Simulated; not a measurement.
Reactions of CH5AlBN, SMILES `[BH2][Al]1[CH2][NH]1`.

Isolated molecules relaxed with PBE0-D4/def2-TZVP; ΔE leaves out vibrations. CCSD(T)/CBS adds triple-zeta CCSD(T) − MP2 to the extrapolated MP2 energy (def2 sets, frozen cores). This one scheme is used for every species, atoms too. Functionals use def2-TZVPP. B3LYP here is the variant with VWN-RPA as its local correlation; programs differ in this. Open shells (•) are unrestricted, without spin–orbit coupling. Spin–orbit coupling would lower the free atoms: a little for Al, B, C. One conformer a species, not always the lowest.

```csv
reaction,ωB97X-V (kJ/mol),B3LYP-D4 (kJ/mol)
`[BH2][Al]1[CH2][NH]1` + `C1=NC1` → `BC1C=N1` + `[CH2]1[NH][AlH]1`,-43,-47
`[BH2][Al]1[CH2][NH]1` + `BN` → `BNB` + `[CH2]1[NH][AlH]1`,-124,-123
`[BH2][Al]1[CH2][NH]1` + H₂ → `[CH2]1[NH][AlH]1` + BH₃,-38,-34
`[BH2][Al]1[CH2][NH]1` + HCl → `[Cl][Al]1[CH2][NH]1` + BH₃,-168,-166
`[BH2][Al]1[CH2][NH]1` → `[NH2][Al]1[BH][CH2]1`,-154,-161
`[BH2][Al]1[CH2][NH]1` → Al• + B• + C• + 5 H• + N•,2961,2958
`[BH2][Al]1[CH2][NH]1` + `BC=C` → `BC(B)=C` + `[CH2]1[NH][AlH]1`,-36,-34
`[BH2][Al]1[CH2][NH]1` + `C#CS` → `BSC#C` + `[CH2]1[NH][AlH]1`,-80,-72
`[BH2][Al]1[CH2][NH]1` + CH₃OH → `C[O][Al]1[CH2][NH]1` + BH₃,-134,-135
`[BH2][Al]1[CH2][NH]1` + `N=C(F)S` → `B/N=C(/F)S` + `[CH2]1[NH][AlH]1`,-135,-145
```

Problem. Give the CCSD(T)/CBS values in the same order. (Estimate.)

Solution. Computed: -45, -123, -34, -168, -169, 2936, -35, -83, -134, -132 kJ/mol.

Largest T1 diagnostic: 0.018, for Al•.

Wall-clock times of runs on species here (2 to 11 atoms): PBE0-D4/def2-TZVPP single point (19 runs), 0.05 to 3.1 s each on 2 to 4 threads; PBE0-D4/def2-TZVP vibrational analysis (18 runs), 0.15 s to 2.1 min each on 2 threads. They ran on various AMD EPYC, Arm Neoverse and Intel Xeon processors (where recorded). Some hosts were shared with other jobs. The program was a development build.
